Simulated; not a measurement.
Coulomb parameter of the 5f shell of the uranium ion U+ in the model configuration [Rn] 5f2 7s2 7p1, as a second difference U = [E(n + 0.25) + E(n - 0.25) - 2 E(n)] / (0.25)^2 with all orbitals relaxed. "Bare": the charge of the atom changes with n. "Screened": the 7p shell takes up the change at fixed total charge, which measures U(5f,5f) + U(7p,7p) - 2 U(5f,7p). Method: Dirac Kohn-Sham, PBE, spin-unpolarised, spherical densities, finite nucleus; open shells are shared between the two j in proportion to 2j + 1; Fermi nuclear charge, rms radius 5.8571 fm; computed with a radial shooting solver on a logarithmic mesh with Libxc functionals.

case	configuration	E - E(n) (eV)
start	[Rn] 5f2 7s2 7p1	0.000
bare +0.25	[Rn] 5f2.25 7s2 7p1	-3.773
bare -0.25	[Rn] 5f1.75 7s2 7p1	4.527
screened +0.25	[Rn] 5f2.25 7s2 7p0.75	-2.200
screened -0.25	[Rn] 5f1.75 7s2 7p1.25	2.516

U(bare) = 12.073 eV, U(screened by 7p) = 5.060 eV, against the Slater integral F0(5f,5f) = 17.963 eV with frozen orbitals.

Timing: 5 timed runs behind this took 0.22 to 0.23 s of wall time each (median 0.23 s), on one thread (processor not recorded).
